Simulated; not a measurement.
System: GaAs, charge 0, triplet. GaAs (SMILES [Ga]=[As], triplet).
B3LYP-D3(BJ)/def2-TZVP minimum from the program:
```xyz
2

Ga     0.0000     0.0000    -1.2139
As     0.0000     0.0000     1.1404
```
Charge 0, spin multiplicity 3. The state is ³Π (one unpaired σ and one unpaired π electron) at its short bond length, not the molecule's ³Σ⁻ ground state, which has a longer bond.

Total energies in cc-pVQZ, 8 correlated electrons, 28 frozen orbitals. Radicals and triplets start from unrestricted determinants; spin-orbit coupling is neglected. Correlated methods leave the cores frozen (noble-gas shells, and filled d and f shells in the p block). No relativity. The UHF reference of AsGa ([Ga]=[As], triplet) is spin-contaminated (<S^2> up to 0.08 over the pure value in the sets run). The determinant of AsGa ([Ga]=[As], triplet) is a saddle point of the SCF energy; a lower one exists, which strains HF and MP2.

| method | program | energy (Eh) | minus CCSDT(Q) (mEh) |
|---|---|---|---|
| HF | unnamed code | -4157.51829 | 191.84 |
| MP2 | unnamed code | -4157.67419 | 35.95 |
| CCSD | unnamed code | -4157.69685 | 13.29 |
| CCSD(T) | unnamed code | -4157.70777 | 2.36 |
| CCSDT(Q) | unnamed code | -4157.71014 | 0.00 |

Rough core times of the program's runs on a shared machine: CCSD(T) 2 min, CCSDT(Q) 10 min.
